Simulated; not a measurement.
Gas-phase electronic energies from the program, PBE0-D4/def2-TZVP geometries. CCSD(T)/CBS adds triple-zeta CCSD(T) − MP2 to the extrapolated MP2 energy (def2 sets, frozen cores). This one scheme is used for every species. Functionals use def2-TZVPP. Each species was taken in one conformer, which may not be the lowest.

`N[SiH2]CBCl` + `[SiH3]S` → `N[SiH2]CS[SiH3]` + `BCl`  (substitution at a C–B bond)

`N[SiH2]CBCl`:

Z-matrix (Å, degrees):
```
Si
C 1 1.890
N 1 1.718 2 109.4
H 1 1.492 2 107.2 3 126.2
H 1 1.486 2 110.0 3 -116.7
B 2 1.530 1 109.4 3 -60.9
H 2 1.094 1 104.7 3 59.7
H 2 1.094 1 105.3 3 176.7
H 3 1.007 1 120.9 2 58.4
H 3 1.007 1 119.4 2 -157.3
Cl 6 1.756 2 121.1 1 -92.0
H 6 1.195 2 123.2 1 84.0
```

`[SiH3]S`:

```xyz
6

Si    0.139    0.361   -0.359
S    -0.928   -1.313    0.433
H    -0.115    1.594    0.428
H    -0.379    0.524   -1.738
H     1.603    0.110   -0.394
H    -0.320   -1.276    1.631
```

`N[SiH2]CS[SiH3]`:

Z-matrix (Å, degrees):
```
Si
C 1 1.880
N 1 1.715 2 107.6
H 1 1.493 2 107.1 3 125.4
H 1 1.488 2 110.2 3 -117.2
S 2 1.824 1 108.5 3 -62.3
H 2 1.093 1 108.6 3 57.3
H 2 1.093 1 110.9 3 177.0
H 3 1.007 1 120.2 2 -164.1
H 3 1.008 1 118.9 2 53.1
Si 6 2.126 2 99.3 1 165.4
H 11 1.487 6 110.4 2 -58.8
H 11 1.487 6 110.9 2 61.2
H 11 1.484 6 106.9 2 -178.8
```

`BCl`:

Cartesian coordinates in Å:
```
B 0.039 -0.148 -0.002
Cl -0.405 1.528 0.020
H 0.263 -0.655 -1.055
H 0.103 -0.725 1.037
```

**Question.** Is it downhill or uphill in electronic energy at CCSD(T)/CBS, and by how much? (Best estimate.)

**Answer.** Computed: Uphill: ΔE = +0.85 eV.

**Question.** What do these levels give: r2SCAN-D4, PBE0-D4, ωB97X-V, B2PLYP, r2SCAN, HF/def2-TZVPP, SCS-MP2/def2-TZVPP, CCSD/def2-TZVPP, CCSD(T)/def2-TZVPP, HF/def2-QZVPP, HF/CBS(def2), CCSD/CBS(def2)? (Best estimate.)

**Answer.** The program gave: r2SCAN-D4 0.92, PBE0-D4 0.89, ωB97X-V 0.85, B2PLYP 0.87, r2SCAN 0.93, HF/def2-TZVPP 0.84, SCS-MP2/def2-TZVPP 0.83, CCSD/def2-TZVPP 0.88, CCSD(T)/def2-TZVPP 0.87, HF/def2-QZVPP 0.84, HF/CBS(def2) 0.84, CCSD/CBS(def2) 0.86 eV.

Largest T1 diagnostic among the species: 0.012.

The D4 term adds −0.05 eV with B3LYP and −0.03 eV with PBE0; it sums over pairs of atoms, weighted by their polarisabilities, and B3LYP, whose exchange is more repulsive, gets the larger term.

B3LYP here is the variant with VWN-RPA as its local correlation; programs differ in this.

Wall times of runs on species here (4 to 14 atoms): PBE0-D4/def2-TZVPP single point (4 runs), 0.55 to 2.6 s each on 2 to 4 threads, plus one NVIDIA H100 GPU for one of the runs; wB97X-V/def2-TZVPP single point (4 runs), 1.5 to 6 s each on 2 to 4 threads, plus one NVIDIA H100 GPU for one of the runs; CCSD(T)/def2-QZVPP single point, 6.5 s on 2 threads; PBE0-D4/def2-TZVP vibrational analysis (2 runs), 3.1 to 28 s each on 2 threads. They ran on AMD EPYC 7R13 or Intel Xeon Platinum 8488C (where recorded). Some hosts and some GPUs were shared with other jobs. The program was a development build.
